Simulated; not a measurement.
Reactions of CH7BrSi2, SMILES `C[SiH2][SiH2]Br`.

Computed with an electronic-structure code on PBE0-D4/def2-TZVP structures; ΔE is electronic, products minus reactants. CCSD(T)/CBS adds triple-zeta CCSD(T) − MP2 to the extrapolated MP2 energy (def2 sets, frozen cores). This one scheme is used for every species. DFT in def2-TZVPP. For Br, Ge outer-core shells are correlated without core-valence functions, which leaves a few kJ/mol of doubt a bond. Scalar relativity is left out up to krypton. Each species was taken in one conformer, which may not be the lowest.

```json
{"reaction": "`C[SiH2][SiH2]Br` + `BC(B)=C` → `BC(=C)[SiH2]C` + `B[SiH2]Br`", "PBE0-D4 (kJ/mol)": "43", "B2PLYP (kJ/mol)": "40", "ωB97X-V (kJ/mol)": "38", "ωB97M-V (kJ/mol)": "38", "CCSD(T)/CBS(def2) (kJ/mol)": "38"}
{"reaction": "`C[SiH2][SiH2]Br` + H₂S → `C[SiH2][SiH2]S` + HBr", "PBE0-D4 (kJ/mol)": "34", "B2PLYP (kJ/mol)": "38", "ωB97X-V (kJ/mol)": "37", "ωB97M-V (kJ/mol)": "38", "CCSD(T)/CBS(def2) (kJ/mol)": "39"}
{"reaction": "`C[SiH2][SiH2]Br` + `OCF` → `FCO[SiH2]Br` + `C[SiH3]`", "PBE0-D4 (kJ/mol)": "-75", "B2PLYP (kJ/mol)": "-98", "ωB97X-V (kJ/mol)": "-91", "ωB97M-V (kJ/mol)": "-96", "CCSD(T)/CBS(def2) (kJ/mol)": "-92"}
{"reaction": "`C[SiH2][SiH2]Br` + `[CH3][GeH2][Cl]` → `[Cl][GeH2][SiH2]Br` + `C[SiH2]C`", "PBE0-D4 (kJ/mol)": "-12", "B2PLYP (kJ/mol)": "-14", "ωB97X-V (kJ/mol)": "-12", "ωB97M-V (kJ/mol)": "-17", "CCSD(T)/CBS(def2) (kJ/mol)": "-12"}
{"reaction": "`C[SiH2][SiH2]Br` + `BOC[SiH](F)F` → `BOC[SiH2]Br` + `C[SiH2][SiH](F)F`", "PBE0-D4 (kJ/mol)": "15", "B2PLYP (kJ/mol)": "14", "ωB97X-V (kJ/mol)": "13", "ωB97M-V (kJ/mol)": "14", "CCSD(T)/CBS(def2) (kJ/mol)": "14"}
{"reaction": "`C[SiH2][SiH2]Br` + `B[SiH](C)S` → `B[SiH](S)[SiH2]C` + `C[SiH2]Br`", "PBE0-D4 (kJ/mol)": "-13", "B2PLYP (kJ/mol)": "-11", "ωB97X-V (kJ/mol)": "-9", "ωB97M-V (kJ/mol)": "-11", "CCSD(T)/CBS(def2) (kJ/mol)": "-10"}
{"reaction": "`C[SiH2][SiH2]Br` + `CCS` → `CCSC` + `[SiH3][SiH2]Br`", "PBE0-D4 (kJ/mol)": "46", "B2PLYP (kJ/mol)": "46", "ωB97X-V (kJ/mol)": "45", "ωB97M-V (kJ/mol)": "48", "CCSD(T)/CBS(def2) (kJ/mol)": "46"}
{"reaction": "`C[SiH2][SiH2]Br` + silanol → `[SiH3]O[SiH2]Br` + `C[SiH3]`", "PBE0-D4 (kJ/mol)": "-99", "B2PLYP (kJ/mol)": "-122", "ωB97X-V (kJ/mol)": "-115", "ωB97M-V (kJ/mol)": "-119", "CCSD(T)/CBS(def2) (kJ/mol)": "-117"}
{"reaction": "`C[SiH2][SiH2]Br` + `OB1CC1Br` → `C[SiH2][SiH2]O` + `BrB1CC1Br`", "PBE0-D4 (kJ/mol)": "72", "B2PLYP (kJ/mol)": "66", "ωB97X-V (kJ/mol)": "69", "ωB97M-V (kJ/mol)": "72", "CCSD(T)/CBS(def2) (kJ/mol)": "65"}
{"reaction": "`C[SiH2][SiH2]Br` + `OCNBCl` → `C[SiH2]BCl` + `OCN[SiH2]Br`", "PBE0-D4 (kJ/mol)": "107", "B2PLYP (kJ/mol)": "99", "ωB97X-V (kJ/mol)": "99", "ωB97M-V (kJ/mol)": "98", "CCSD(T)/CBS(def2) (kJ/mol)": "98"}
```

Largest T1 diagnostic: 0.013, for `BOC[SiH](F)F`.

Wall times of runs on species here (2 to 14 atoms): PBE0-D4/def2-TZVPP single point (30 runs), 0.25 to 8.5 s each on 2 to 4 threads; B97M-V/def2-TZVPP single point (22 runs), 0.55 to 23 s each on 2 to 4 threads; wB97X-V/def2-TZVPP single point (30 runs), 0.45 to 22 s each on 2 to 4 threads; PBE0-D4/def2-TZVP relaxation (30 runs), 0.6 s to 1.8 min each on 2 to 4 threads, plus one NVIDIA H100 GPU for 2 of the runs; CCSD(T)/def2-TZVPP single point (30 runs), 0.3 s to 19 min each on 2 to 4 threads, plus one NVIDIA H100 GPU for 2 of the runs; PBE0-D4/def2-TZVP vibrational analysis (22 runs), 2.9 s to 5.9 min each on 2 to 4 threads, plus one NVIDIA H100 GPU for one of the runs. They ran on various AMD EPYC, Arm Neoverse and Intel Xeon processors (where recorded). Some hosts and some GPUs were shared, and the program was a development build.
